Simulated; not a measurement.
Consider the formal exchange of groups at the Sn–Si bond: `[NH2][SnH2][SiH2]O` + `C#COC=N` → `C#C[O][SnH2][NH2]` + `N=C[SiH2]O`.

Isolated molecules relaxed with PBE0-D4/def2-TZVP; ΔE leaves out vibrations. CCSD(T)/CBS is the MP2 limit (def2-TZVPP, def2-QZVPP) plus CCSD(T) − MP2 in def2-TZVPP, frozen cores. Functionals use def2-TZVPP. def2 core potentials past Kr. For Sn outer-core shells are correlated without core-valence functions, which leaves a few kJ/mol of doubt a bond. One conformer a species, not always the lowest.

`[NH2][SnH2][SiH2]O`:

Cartesian coordinates in Å:
```
N -1.568 0.513 0.040
Sn 0.296 0.814 0.913
Si 1.306 -0.998 -0.609
O -0.063 -1.380 -1.426
H -1.933 1.344 -0.410
H -2.270 0.206 0.701
H 0.705 2.457 0.675
H 0.122 0.527 2.591
H 1.856 -2.159 0.142
H 2.374 -0.485 -1.508
H -0.824 -0.838 -1.110
```

`C#COC=N`:

```xyz
8

C     0.597   -1.765   -0.634
C     0.588   -0.568   -0.640
O     0.583    0.730   -0.652
C    -0.259    1.362    0.267
N    -1.010    0.828    1.102
H     0.625   -2.828   -0.651
H    -0.153    2.433    0.136
H    -0.970   -0.193    1.072
```

`C#C[O][SnH2][NH2]`:

```xyz
10

C    -0.789   -2.411    0.265
C    -0.961   -1.283    0.652
O    -1.128   -0.078    1.050
Sn    0.379    1.210    0.593
N     0.750    1.094   -1.366
H    -0.680   -3.421   -0.045
H    -0.308    2.701    1.005
H     1.707    0.627    1.469
H    -0.018    1.386   -1.956
H     1.048    0.175   -1.667
```

`N=C[SiH2]O`:

Z-matrix (Å, degrees):
```
Si
C 1 1.893
O 1 1.636 2 104.4
H 1 1.487 2 109.9 3 -120.4
H 1 1.487 2 109.9 3 120.4
N 2 1.271 1 114.1 3 0.0
H 2 1.099 1 123.7 3 -180.0
H 3 0.969 1 109.7 2 -0.0
H 6 1.021 2 113.0 1 180.0
```

```tsv
level	ΔE (eV)
PBE-D4	-0.30
r2SCAN	-0.46
HF/def2-TZVPP	-0.84
HF/def2-QZVPP	-0.87
```

Q: What does CCSD(T)/CBS give? (An estimate is asked.)

A: Computed: -0.60 eV. The listed levels differ from it by 0.30, 0.14, -0.24, -0.27 eV.

Largest T1 diagnostic among the species: 0.015.

In def2-TZVPP, CCSD(T) changes the Hartree–Fock value by +0.26 eV (the triples alone add +0.04 eV) and MP2 changes it by +0.24 eV. From PBE to PBE0 (25 % exact exchange), in def2-TZVPP and without D4, ΔE moves by −0.08 eV.

CCSD(T)/CBS has its own doubt, a few kJ/mol and more with outer-core shells, so smaller differences from it don't rank the levels.

Wall-clock times of runs on species here (8 to 11 atoms): PBE-D4/def2-TZVPP single point (4 runs), 2.3 to 2.8 s each on 2 to 4 threads; PBE0-D4/def2-TZVPP single point (4 runs), 2.7 to 3.4 s each on 2 to 4 threads; MP2/def2-QZVPP single point (4 runs), 18 to 23 s each on 2 to 4 threads; PBE0-D4/def2-TZVP relaxation (4 runs), 24 to 95 s each on 2 to 4 threads; PBE0-D4/def2-TZVP vibrational analysis (2 runs), 1.8 to 2 min each on 2 threads; CCSD(T)/def2-TZVPP single point (4 runs), 79 s to 4.7 min each on 2 to 4 threads. They ran on Arm Neoverse V1 or Arm Neoverse V2. The hosts were shared, so the times are rough. The program was a development build.
